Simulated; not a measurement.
Rb4+, configuration [Ar] 3d9.5 4s2 4p3.5 (fractional occupations, a model configuration). Method: scalar-relativistic Kohn-Sham, RPBE, spin-polarised, spherical densities, finite nucleus; open shells are filled with parallel spins first (spin-orbit coupling, left out, can overturn this in heavy ions); Fermi nuclear charge, rms radius 4.2036 fm; computed with a radial shooting solver on a logarithmic mesh with Libxc functionals.

Local quantities along the radius. ELF = 1/(1 + alpha^2) is the electron localisation function; alpha = (tau - tau_W)/tau_unif compares the Pauli kinetic energy density with that of the uniform gas (summed over spins); s = |grad rho|/(2 (3 pi^2)^(1/3) rho^(4/3)) is the reduced gradient; 4 pi r^2 rho is in e/bohr; -r V(r) is the screened charge that the Kohn-Sham potential of spin up presents (atomic units). tau is taken from the large components.

r (bohr)    ELF    alpha       s  4 pi r^2 rho  -r V(r)
0.002048  1.000  0.02019  0.5345         1.964    36.72
0.002666  1.000  0.02087  0.5046         3.118    36.62
0.0035    1.000  0.02222  0.4847         4.949    36.48
0.004593  0.999  0.02448  0.4745         7.706    36.30
0.005981  0.999  0.02797  0.4733         11.56    36.08
0.007851  0.999  0.03375  0.4811         17.00    35.78
0.01031   0.998  0.04343  0.4991         23.95    35.39
0.01342   0.996  0.05997  0.5282         31.68    34.91
0.01761   0.992  0.09250  0.5728         39.40    34.28
0.02312   0.975   0.1615  0.6341         44.85    33.50
0.0301    0.910   0.3151  0.7044         46.06    32.55
0.03951   0.682   0.6830  0.7516         42.95    31.36
0.05186   0.370    1.306  0.6690         38.84    29.93
0.06753   0.313    1.483  0.4309         39.46    28.30
0.08864   0.532   0.9378  0.2888         47.16    26.42
0.1164    0.754   0.5704  0.3531         55.06    24.27
0.1515    0.760   0.5621  0.5058         52.23    21.93
0.1989    0.465    1.073  0.6205         39.05    19.31
0.261     0.259    1.693  0.3836         31.28    16.57
0.3399    0.535   0.9329  0.2099         35.90    14.02
0.4461    0.768   0.5500  0.3587         38.18    11.48
0.5856    0.717   0.6279  0.6198         26.83    9.286
0.7686    0.353    1.353  0.8755         12.80    7.569
1.001     0.236    1.801  0.6452         6.984    6.418
1.314     0.699   0.6558  0.5861         5.539    5.761
1.724     0.836   0.4431   1.079         3.244    5.192
2.245     0.627   0.7713   2.190         1.022    4.638
2.947     0.135    2.527   5.364        0.1462    4.634
3.869     0.004    16.05   18.16      0.007719    4.276
5.037     0.000    214.2   86.49     0.0001314    4.077

On this mesh the ELF has minima near r = 0.059, 0.26, 0.87 bohr, which separate the shells, and maxima near 0.13 (0.79), 0.51 (0.77), 1.7 (0.84).

Cost: the run behind this took 0.25 s (wall time) on one thread (processor not recorded).
